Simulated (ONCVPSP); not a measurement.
Reading a pseudo-wave (radium)

Columns: radius, all-electron u(r) and pseudo u(r) of the 6d shell (level -1.25 eV) of radium in the configuration [Xe] 4f14 5d10 6s2 6p6 6d1 7s1; LDA (Perdew-Zunger), scalar-relativistic, ONCV scheme, ONCVPSP 4.0.1.

```
r (bohr)  all-electron  pseudo
   0.168        0.0051  0.0005
   0.335        0.1079  0.0039
   0.503       -0.0581  0.0127
   0.670       -0.1805  0.0286
   0.838       -0.1919  0.0526
   1.005       -0.1287  0.0845
   1.172       -0.0325  0.1238
   1.340        0.0708  0.1694
   1.508        0.1665  0.2195
   1.675        0.2487  0.2713
   1.842        0.3163  0.3226
   2.010        0.3703  0.3707
   2.178        0.4118  0.4126
   2.345        0.4423  0.4458
   2.512        0.4641  0.4696
   2.680        0.4786  0.4843
   2.848        0.4872  0.4913
   3.015        0.4910  0.4929
   3.182        0.4911  0.4915
   3.350        0.4882  0.4882
   3.518        0.4830  0.4830
   3.685        0.4760  0.4760
   3.852        0.4676  0.4676
   4.020        0.4580  0.4580
   4.188        0.4476  0.4476
   4.355        0.4366  0.4366
```

How many radial nodes do the two functions have?

The all-electron 6d function has n − l − 1 = 3 (the table is too coarse to show those close to the nucleus); the pseudo-wave has 0, since the states of the same l below it are removed with the core.

At about which radius was the pseudo-wave matched?

3.35 bohr. The columns agree to 0.0005 from 3.18 bohr on; several derivatives are matched, so the curves merge somewhat inside the radius.

Is the pseudo-wave norm-conserving?

Yes: the ONCV scheme keeps the norm inside the radius equal to the all-electron one, which fixes the energy derivative of the logarithmic derivative at the level.

Run time: the ONCVPSP run behind this took 4.8 s of wall time on one thread (processor not recorded).
